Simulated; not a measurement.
Values are calculated unless marked as measured or tabulated.
All-electron atom: Cf+ in [Rn] 5f10.5 7s0.5 (fractional occupations, a model configuration).

Level of theory: non-relativistic Kohn-Sham, PBE, spin-polarised, spherical densities, point nucleus; open shells are filled with parallel spins first (spin-orbit coupling, left out, can overturn this in heavy ions); relativity is left out, which matters for an element this heavy (a radial shooting solver on a logarithmic mesh with Libxc functionals).

Energy parts (eV):
total: -811499.93
kinetic: 811346.19
electron-nucleus: -1925538.92
Hartree: 315848.41
exchange-correlation: -13155.60

Orbitals (lengths in bohr, moments of r in powers of bohr):
orbital,occ.,eigenvalue (eV),<r^2>
1s up,1,-114546.5,0.0003177
1s down,1,-114546.5,0.0003177
2s up,1,-20121.27,0.004855
2s down,1,-20121.22,0.004855
2p up,3,-19510.06,0.003558
2p down,3,-19510.04,0.003558
3s up,1,-5173.248,0.02897
3s down,1,-5172.621,0.02897
3p up,3,-4869.984,0.02634
3p down,3,-4869.408,0.02634
3d up,5,-4303.327,0.01980
3d down,5,-4302.903,0.01980
4s up,1,-1344.863,0.1273
4s down,1,-1344.631,0.1273
4p up,3,-1201.648,0.1269
4p down,3,-1201.399,0.1269
4d up,5,-933.7516,0.1239
4d down,5,-933.4508,0.1239
4f up,7,-559.9680,0.1122
4f down,7,-559.4882,0.1121
5s up,1,-293.0626,0.5218
5s down,1,-291.0721,0.5207
5p up,3,-235.4113,0.5636
5p down,3,-233.3478,0.5624
5d up,5,-133.4502,0.6856
5d down,5,-131.2566,0.6846
5f up,7,-15.1971,1.481
5f down,3.5,-13.1199,1.544
6s up,1,-41.4160,2.766
6s down,1,-40.0731,2.815
6p up,3,-26.0939,3.627
6p down,3,-25.0313,3.708
7s up,0.5,-7.1168,21.68
7s down,0,-6.4200,20.67

The highest occupied level is 7s up at -7.117 eV. The density falls to 0.001 e/bohr^3 at r = 4.14 bohr. The electron density at the nucleus is 6.808e+05 e/bohr^3. Summed over all electrons, <r^2> = 69.74 bohr^2, which gives a Langevin (diamagnetic) susceptibility term of -55.2 x 10^-6 cm^3/mol.

Cost: the run behind this took 0.23 s (wall time) on one thread (processor not recorded).
